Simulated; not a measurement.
U45+, configuration [Kr] 4d10 4f1 (the NIST ground configuration). All-electron calculation, Dirac Kohn-Sham, BLYP, spin-unpolarised, spherical densities, finite nucleus; open shells fill j = l - 1/2 first; Fermi nuclear charge, rms radius 5.8571 fm. Program: a radial shooting solver on a logarithmic mesh with Libxc functionals.

Unscreened Slater integrals over Kohn-Sham orbitals (cm^-1). Large and small components are both included. Empty in this configuration: 4f7/2.

| integral | value |
|---|---|
| F0(4f5/2,4f5/2) | 671570 |
| F2(4f5/2,4f5/2) | 360250 |
| F4(4f5/2,4f5/2) | 236350 |
| F0(4f5/2,4d5/2) | 630990 |
| F2(4f5/2,4d5/2) | 311700 |
| F4(4f5/2,4d5/2) | 201490 |
| G1(4f5/2,4d5/2) | 306630 |
| G3(4f5/2,4d5/2) | 214610 |
| G5(4f5/2,4d5/2) | 158620 |
| F0(4f5/2,4d3/2) | 639780 |
| F2(4f5/2,4d3/2) | 318030 |
| G1(4f5/2,4d3/2) | 322980 |
| G3(4f5/2,4d3/2) | 224180 |
| F0(4f5/2,4p3/2) | 626460 |
| F2(4f5/2,4p3/2) | 311190 |
| G2(4f5/2,4p3/2) | 234400 |
| G4(4f5/2,4p3/2) | 174530 |
| F0(4f5/2,4f7/2) | 667690 |
| F2(4f5/2,4f7/2) | 358790 |
| F4(4f5/2,4f7/2) | 235540 |
| G2(4f5/2,4f7/2) | 354690 |
| G4(4f5/2,4f7/2) | 232960 |
| G6(4f5/2,4f7/2) | 170960 |
| F0(4d5/2,4d5/2) | 608270 |
| F2(4d5/2,4d5/2) | 309090 |
| F4(4d5/2,4d5/2) | 210360 |
| F0(4d5/2,4d3/2) | 615720 |
| F2(4d5/2,4d3/2) | 311940 |
| G2(4d5/2,4d3/2) | 309330 |
| G4(4d5/2,4d3/2) | 210630 |
| F0(4d5/2,4p3/2) | 603950 |
| F2(4d5/2,4p3/2) | 307760 |
| G1(4d5/2,4p3/2) | 378980 |
| G3(4d5/2,4p3/2) | 243570 |
| F0(4d5/2,4f7/2) | 627860 |
| F2(4d5/2,4f7/2) | 311970 |
| F4(4d5/2,4f7/2) | 202280 |
| G1(4d5/2,4f7/2) | 310410 |
| G3(4d5/2,4f7/2) | 217190 |
| G5(4d5/2,4f7/2) | 160520 |
| F0(4d3/2,4d3/2) | 623590 |
| F2(4d3/2,4d3/2) | 315540 |
| F0(4d3/2,4p3/2) | 611100 |
| F2(4d3/2,4p3/2) | 309820 |
| G1(4d3/2,4p3/2) | 375150 |
| G3(4d3/2,4p3/2) | 242050 |
| F0(4d3/2,4f7/2) | 636490 |
| F2(4d3/2,4f7/2) | 318130 |
| G3(4d3/2,4f7/2) | 224050 |
| G5(4d3/2,4f7/2) | 164970 |
| F0(4p3/2,4p3/2) | 601590 |
| F2(4p3/2,4p3/2) | 311500 |
| F0(4p3/2,4f7/2) | 623470 |
| F2(4p3/2,4f7/2) | 311640 |
| G2(4p3/2,4f7/2) | 237150 |
| G4(4p3/2,4f7/2) | 176430 |
| F0(4f7/2,4f7/2) | 663910 |
| F2(4f7/2,4f7/2) | 357470 |
| F4(4f7/2,4f7/2) | 234840 |
| F6(4f7/2,4f7/2) | 172350 |

Cost: the run behind this took 0.1 s of wall time on one thread (processor not recorded).
